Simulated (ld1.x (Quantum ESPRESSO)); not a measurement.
## Logarithmic derivatives: nitrogen, TM

```json
{
 "Element": "N",
 "Generator": "ld1.x (Quantum ESPRESSO) 7.5",
 "Type": "norm-conserving Troullier–Martins (Kleinman–Bylander form)",
 "Functional": "PBEsol",
 "Relativity": "non-relativistic",
 "Frozen core": "[He]",
 "Valence charge": "5",
 "Reference configuration": "2s2 2p3",
 "Partial waves": "2s (bound): rc 0.65 bohr; 2p (bound): rc 2.40 bohr",
 "Local potential": "all-electron potential smoothed inside 2.30 bohr (lloc = -1)",
 "Core correction": "Bessel-smoothed model core inside 0.35 bohr"
}
```

The phase is arctan(r·u′/u) with u = r·R(r), unwrapped; energies in Ry, scanned from -3 to 5 Ry. A pole is an energy at which the radial function vanishes at the test radius. The pseudo phase is shifted by a multiple of π to meet the all-electron one at the reference energy, and phase errors are pseudo minus all-electron; the curves can meet again beyond the range given. Levels narrower than the energy grid can be missing from the lists of poles.

For each channel, where are the poles, and over which energies does the pseudopotential scatter like the atom?

| channel | radius (bohr) | reference energy (Ry) | poles, all-electron | poles, pseudo | unbroken range about the reference energy with phases within 0.05 rad | phase error 1 Ry above the reference energy (rad) |
| --- | --- | --- | --- | --- | --- | --- |
| s | 2.61 | -1.35 | -1.17, 4.20 | -1.17, 4.00 | the whole range | +0.000 |
| p | 2.61 | -0.52 | -0.26, 4.25 | -0.25 | below 0.9 | +0.022 |

Phases in the s channel:

```json
{"E (Ry)": "-3.00", "all-electron": "1.318", "pseudo": "1.318"}
{"E (Ry)": "-2.76", "all-electron": "1.300", "pseudo": "1.300"}
{"E (Ry)": "-2.52", "all-electron": "1.277", "pseudo": "1.277"}
{"E (Ry)": "-2.28", "all-electron": "1.243", "pseudo": "1.244"}
{"E (Ry)": "-2.04", "all-electron": "1.188", "pseudo": "1.188"}
{"E (Ry)": "-1.80", "all-electron": "1.066", "pseudo": "1.066"}
{"E (Ry)": "-1.56", "all-electron": "0.507", "pseudo": "0.508"}
{"E (Ry)": "-1.32", "all-electron": "-1.323", "pseudo": "-1.323"}
{"E (Ry)": "-1.08", "all-electron": "-1.635", "pseudo": "-1.635"}
{"E (Ry)": "-0.84", "all-electron": "-1.736", "pseudo": "-1.736"}
{"E (Ry)": "-0.60", "all-electron": "-1.799", "pseudo": "-1.799"}
{"E (Ry)": "-0.36", "all-electron": "-1.852", "pseudo": "-1.851"}
{"E (Ry)": "-0.12", "all-electron": "-1.906", "pseudo": "-1.906"}
{"E (Ry)": "0.12", "all-electron": "-1.970", "pseudo": "-1.970"}
{"E (Ry)": "0.36", "all-electron": "-2.054", "pseudo": "-2.055"}
{"E (Ry)": "0.60", "all-electron": "-2.174", "pseudo": "-2.177"}
{"E (Ry)": "0.84", "all-electron": "-2.363", "pseudo": "-2.370"}
{"E (Ry)": "1.08", "all-electron": "-2.679", "pseudo": "-2.696"}
{"E (Ry)": "1.32", "all-electron": "-3.171", "pseudo": "-3.204"}
{"E (Ry)": "1.56", "all-electron": "-3.691", "pseudo": "-3.726"}
{"E (Ry)": "1.80", "all-electron": "-4.045", "pseudo": "-4.073"}
{"E (Ry)": "2.04", "all-electron": "-4.255", "pseudo": "-4.276"}
{"E (Ry)": "2.28", "all-electron": "-4.384", "pseudo": "-4.401"}
{"E (Ry)": "2.52", "all-electron": "-4.470", "pseudo": "-4.485"}
{"E (Ry)": "2.76", "all-electron": "-4.531", "pseudo": "-4.545"}
{"E (Ry)": "3.00", "all-electron": "-4.577", "pseudo": "-4.591"}
{"E (Ry)": "3.24", "all-electron": "-4.614", "pseudo": "-4.628"}
{"E (Ry)": "3.48", "all-electron": "-4.644", "pseudo": "-4.658"}
{"E (Ry)": "3.72", "all-electron": "-4.670", "pseudo": "-4.685"}
{"E (Ry)": "3.96", "all-electron": "-4.692", "pseudo": "-4.708"}
{"E (Ry)": "4.20", "all-electron": "-4.712", "pseudo": "-4.731"}
{"E (Ry)": "4.44", "all-electron": "-4.731", "pseudo": "-4.752"}
{"E (Ry)": "4.68", "all-electron": "-4.749", "pseudo": "-4.774"}
{"E (Ry)": "4.92", "all-electron": "-4.767", "pseudo": "-4.796"}
```

Run time: the run behind this took 2.2 s on one thread (processor not recorded).
